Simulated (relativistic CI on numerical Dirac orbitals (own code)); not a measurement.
Radial Dirac CI calculation of Yb II.

Command:

```sh
python run_levels.py task.json out
```

Input:

```
atom Yb  Z=70  charge=1  electrons=69
nucleus A=174  rms_radius_fm=5.8419
hamiltonian dirac-coulomb  breit=on  qed=off  c_scale=0.8
orbitals kli  potential=per-configuration
slater_scale 1
correlation none
mixing on
grid step=0.0125 r_max=129.7
scf mixing=0.4 start=green max_iterations=150 tolerance=2e-08 node_fill=0.05
configurations
  [Xe] 4f14 6s
  [Xe] 4f13 6s2
  [Xe] 4f13 5d 6s
  [Xe] 4f14 6p
  [Xe] 4f13 5d2
end
```

Output:

```
SCF 1: [Xe] 4f14 6s
 iter      energy (Ha)   residual   last orbital (Ha)
    1    -14511.177848   3.49e+00     -0.83748
    2    -14546.123619   6.82e-01     -0.52184
    3    -14547.457084   4.32e-01     -0.56566
    4    -14547.821036   2.35e-01     -0.52020
    5    -14547.839374   3.14e-01     -0.53999
    6    -14547.858218   2.93e-01     -0.54159
    7    -14547.851436   3.01e-01     -0.54165
    8    -14547.946583   1.25e-01     -0.61144
    9    -14547.965534   8.18e-02     -0.61587
   10    -14547.977817   4.24e-02     -0.61849
   11    -14547.979938   3.16e-02     -0.62145
   12    -14547.986654   5.59e-02     -0.67149
   13    -14547.986093   4.69e-02     -0.67114
   14    -14547.986072   4.91e-02     -0.67144
   15    -14547.983211   1.29e-02     -0.66796
   16    -14547.980402   5.03e-03     -0.66947
   17    -14547.980213   4.66e-03     -0.66936
   18    -14547.981039   7.99e-03     -0.67017
   19    -14547.980451   1.81e-03     -0.67144
   20    -14547.980399   1.11e-03     -0.67134
   21    -14547.980897   6.04e-04     -0.67045
   22    -14547.980648   4.51e-04     -0.67054
   23    -14547.980765   3.89e-05     -0.67042
   24    -14547.980756   5.08e-05     -0.67043
   25    -14547.980769   9.42e-06     -0.67043
   26    -14547.980765   7.97e-06     -0.67042
   27    -14547.980768   9.65e-07     -0.67042
   28    -14547.980767   5.24e-07     -0.67042
      ... 54 steps not shown
SCF 5: [Xe] 4f13 5d2
 iter      energy (Ha)   residual   last orbital (Ha)
    1    -14514.105918   3.27e+00     -1.22945
    2    -14546.239021   7.04e-01     -0.44642
    3    -14547.512706   3.83e-01     -0.38897
    4    -14547.877628   1.29e-01     -0.33967
    5    -14547.904540   5.79e-02     -0.34614
    6    -14547.918931   3.20e-02     -0.36179
    7    -14547.916082   3.32e-03     -0.35810
    8    -14547.914689   5.61e-03     -0.35711
    9    -14547.915611   3.74e-04     -0.35773
   10    -14547.915568   1.24e-04     -0.35771
   11    -14547.915545   1.77e-05     -0.35770
   12    -14547.915547   2.98e-07     -0.35771
   13    -14547.915547   2.90e-07     -0.35771
   14    -14547.915547   3.17e-09     -0.35771
orbital energies (Ha): 4d3/2 -7.4159  4d5/2 -6.8918  5s -2.8717  5p1/2 -1.9251  5p3/2 -1.5124  4f5/2 -0.6613  4f7/2 -0.5902  6s -0.6704
configuration averages (Ha): Dirac-Coulomb, Breit, QED
  4f14 6s                     -14547.980768   23.281503    0.000000
  4f13 6s2                    -14548.126503   23.286945    0.000000
  4f13 6s 5d                  -14548.037112   23.286220    0.000000
  4f14 6p                     -14547.843919   23.281180    0.000000
  4f13 5d2                    -14547.915547   23.285494    0.000000
levels: no., configuration, term, J, E (cm-1), weight
   1 4f13 6s2               2F*  7/2              0.0  0.97
   2 4f13 6s 5d             4P*  5/2          11993.6  0.90
   3 4f13 6s2               2F*  5/2          15061.2  0.97
   4 4f13 6s 5d             4P*  3/2          15462.0  0.44
   5 4f13 6s 5d             2H*  9/2          16038.3  0.63
   6 4f13 6s 5d             4H*  11/2         16209.1  0.68
   7 4f13 6s 5d             4H*  13/2         16797.8  1.00
   8 4f13 6s 5d             4D*  7/2          17860.9  0.72
   9 4f13 6s 5d             4D*  5/2          18433.6  0.37
  10 4f13 6s 5d             2D*  3/2          19143.1  0.69
  11 4f13 6s 5d             4F*  9/2          19437.7  0.76
  12 4f13 6s 5d             4G*  7/2          20210.1  0.28
  13 4f13 6s 5d             2P*  1/2          21152.8  0.43
  14 4f13 6s 5d             2F*  5/2          21248.9  0.60
lowest total energy -14524.878438 Ha
end: converged
```

Against the reference input this run has: QED terms off, speed of light × 0.8, nuclear radius 5.8419 fm. The reference run ends at -14043.723237 Ha with Breit and QED terms. With a changed speed of light or nuclear radius the levels are not those of the real ion, and the QED model is not rescaled.

With so few configurations and no correlation the model can put configurations in the wrong order; the tabulated ground configuration is [Xe] 4f14 6s. Levels that differ in their count of f electrons can be misplaced by tens of thousands of cm⁻¹.

Run time about 0.73 s of CPU on one thread of Neoverse-V1 (shared host).
